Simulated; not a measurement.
Gd I, configuration [Xe] 4f7 5d1 6s2. Calculated with a radial shooting solver on a logarithmic mesh with Libxc functionals: scalar-relativistic Kohn-Sham, r2SCAN, spin-polarised, spherical densities, finite nucleus; open shells are filled with parallel spins first (spin-orbit coupling, left out, can overturn this in heavy ions); meta-GGA in the generalised Kohn-Sham scheme; Fermi nuclear charge, rms radius 5.1569 fm.

Normalised radial functions P(r) = r R(r), r in bohr:

```
   r/bohr * 5p down, o 5d down (the largest magnitude, 0.871, reaches the edge; | marks zero, & curves that meet)
 0.002325                             &
 0.003176                             &
 0.004339                             &
 0.005927                             o*
 0.008033                             o*
  0.01097                             o *
  0.01499                             o *
  0.02048                             o   *
  0.02798                             o    *
  0.03823                             |o    *
  0.05222                             | o   *
  0.07078                             |  o*
  0.09669                             *   o
   0.1321                      *      |    o
   0.1805                    *        |   o
   0.2465                         *   |o
   0.3368                         o   |      *
   0.4601                      o      |             *
   0.6236                        o    |      *
    0.852                 *           | o
    1.164   *                         |          o
     1.59  *                          |               o
    2.172            *                |                o
    2.968                      *      |              o
    4.054                           * |           o
    5.495                             *       o
    7.507                             *   o
    10.26                             *o
    14.01                             &
```

5p down: eigenvalue -26.234 eV, 3 radial nodes at r = 0.0946, 0.278, 0.703 bohr, <r> = 1.59 bohr, 90 % of the charge inside 2.33 bohr. 5d down (empty): eigenvalue -1.503 eV, 2 radial nodes at r = 0.258, 0.796 bohr, <r> = 3.22 bohr, 90 % of the charge inside 5.50 bohr.

Timing: the calculation behind this took 0.23 s of wall time on one thread (processor not recorded).
